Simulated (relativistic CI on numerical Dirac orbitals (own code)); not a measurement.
**Rn LXXIII: computed level list**

Calculated at this level of theory: Dirac-Coulomb-Breit CI, orbitals from a KLI potential per configuration, a model potential for QED, unscaled Slater integrals (own radial code, finite nucleus).

Configurations in the expansion (outside the closed core [Ne]): 3s²3p², 3s²3p3d, 3s3p³, 3s²3d², 3p⁴, 3s3p²3d, 3p²3d², 3s3p3d², 3p³3d, 3s²3d4s, 3s²3d4p, 3s²3p4s, 3s3p3d4s, 3p³4s, 3s3p3d4p, 3s²3p4p, 3p³4p, 3s²3p4d, 3p²3d4s, 3s²3p4f, 3s3p²4s, 3p²3d4p, 3s3p²4p, 3s3p²4d, 3s3p²4f, 3s²4s², 3s²3p5s, 3s²4s4p, 3s²3p5p, 3s²3p5d, 3s²3p5f, 3s²3p5g, 3s²4p², 3s3p4s², 3s3p4s4p, 3s3p²5s. Levels of other configurations are missing.

The lowest level is 3s²3p² ³P0, with 68 % of that term; Hund's rules for 3s²3p² give ³P with J = 0, in agreement.

| No. | Configuration | Term | J | E (10³ cm⁻¹) | % | Landé g | Lifetime (s) | jj configuration (%) |
| --- | --- | --- | --- | --- | --- | --- | --- | --- |
| 1 | 3s²3p² | ³P | 0 | 0.0 | 68 |  |  | 3p1/2^2 (100) |
| 2 | 3s²3p² | ³P | 1 | 5905.0 | 100 | 1.483 | 4.22e-10 | 3p1/2 3p3/2 (100) |
| 3 | 3s²3p² | ¹D | 2 | 5993.0 | 65 | 1.151 | 1.20e-08 | 3p1/2 3p3/2 (100) |
| 4 | 3s3p³ | ³P° | 2 | 7660.2 | 48 | 1.497 | 2.25e-11 | 3s 3p3/2 (97) |
| 5 | 3s3p³ | ³D° | 1 | 7910.7 | 24 | 1.043 | 4.33e-13 | 3s 3p3/2 (77) |
| 6 | 3s²3p3d | ³F° | 2 | 8050.8 | 74 | 0.750 | 6.12e-11 | 3p1/2 3d3/2 (99) |
| 7 | 3s²3p3d | ³D° | 1 | 8524.1 | 40 | 0.892 | 5.52e-14 | 3p1/2 3d3/2 (77) |
| 8 | 3s²3p3d | ³P° | 2 | 9563.1 | 47 | 1.275 | 1.40e-12 | 3p1/2 3d5/2 (98) |
| 9 | 3s²3p3d | ³F° | 3 | 9581.5 | 49 | 1.095 | 1.95e-12 | 3p1/2 3d5/2 (99) |
| 10 | 3s3p²3d | ³D | 1 | 9855.3 | 46 | 0.455 | 1.13e-11 | 3s 3p1/2^2 3d3/2 (100) |
| 11 | 3s3p²3d | ³D | 2 | 9930.3 | 30 | 1.105 | 1.17e-11 | 3s 3p1/2^2 3d3/2 (99) |
| 12 | 3s3p²3d | ³D | 3 | 11322.6 | 37 | 1.329 | 1.80e-12 | 3s 3p1/2^2 3d5/2 (99) |
| 13 | 3s3p²3d | ³F | 2 | 11463.8 | 26 | 1.030 | 1.66e-12 | 3s 3p1/2^2 3d5/2 (99) |
| 14 | 3s²3p² | ³P | 2 | 11972.4 | 65 | 1.309 | 7.86e-11 | 3p3/2^2 (99) |
| 15 | 3s²3p² | ¹S | 0 | 12172.4 | 67 |  | 1.11e-10 | 3p3/2^2 (99) |
| 16 | 3s3p³ | ³D° | 2 | 13456.6 | 49 | 1.521 | 5.22e-13 | 3s 3p1/2 3p3/2^2 (95) |
| 17 | 3s3p³ | ³D° | 3 | 13648.8 | 95 | 1.305 | 7.44e-13 | 3s 3p1/2 3p3/2^2 (95) |
| 18 | 3s3p³ | ³P° | 0 | 13745.7 | 82 |  | 4.42e-13 | 3s 3p1/2 3p3/2^2 (82) |
| 19 | 3s3p³ | ¹D° | 2 | 13882.3 | 51 | 1.088 | 2.20e-13 | 3s 3p1/2 3p3/2^2 (65) |
| 20 | 3s3p³ | ³P° | 1 | 13900.5 | 29 | 1.255 | 2.74e-13 | 3s 3p1/2 3p3/2^2 (77) |
| 21 | 3s3p³ | ³P° | 1 | 14026.5 | 31 | 1.324 | 8.06e-14 | 3s 3p1/2 3p3/2^2 (98) |
| 22 | 3s²3p3d | ³F° | 3 | 14326.7 | 47 | 1.068 | 1.24e-13 | 3p3/2 3d3/2 (95) |
| 23 | 3s²3p3d | ³P° | 1 | 14405.6 | 42 | 1.117 | 6.35e-14 | 3p3/2 3d3/2 (77) |
| 24 | 3s²3p3d | ³P° | 0 | 14411.9 | 82 |  | 7.91e-14 | 3p3/2 3d3/2 (82) |
| 25 | 3s²3p3d | ³D° | 2 | 14412.3 | 35 | 1.052 | 5.08e-14 | 3p3/2 3d3/2 (62) |
| 26 | 3s²3p3d | ³F° | 4 | 15400.9 | 99 | 1.232 | 2.21e-10 | 3p3/2 3d5/2 (99) |
| 27 | 3s3p²3d | ⁵F | 2 | 15475.8 | 31 | 1.120 | 1.54e-12 | 3s 3p1/2 3p3/2 3d3/2 (81) |
| 28 | 3s²3p3d | ³P° | 2 | 15506.3 | 43 | 1.211 | 2.13e-12 | 3p3/2 3d5/2 (98) |
| 29 | 3s3p²3d | ⁵D | 0 | 15526.9 | 76 |  | 7.08e-12 | 3s 3p1/2 3p3/2 3d3/2 (96) |
| 30 | 3s3p²3d | ⁵D | 1 | 15551.6 | 49 | 1.107 | 4.27e-12 | 3s 3p1/2 3p3/2 3d3/2 (100) |

Energies count from the lowest computed level; ° marks odd parity; lifetimes are radiative, by E1, M1, E2, M2 decay to levels of this space only. Filled j subshells are mostly left out of the jj labels.

The mean weight of the leading LS term, summed over parents, in these 30 levels is 54 %, and that of the leading jj configuration (from the same eigenvectors) 91 %, so jj coupling describes them better and the LS labels are nominal.

At this charge energies of transitions that change n are usually good to better than 1 %, and those within a shell (Δn = 0) to a few per cent.

LS names give the leading component of a level, which can be under half, so a name can repeat, a term be missing and a line seem to break the LS rules.

Cost: the run behind this took 3 s (wall time) on one thread (processor not recorded).
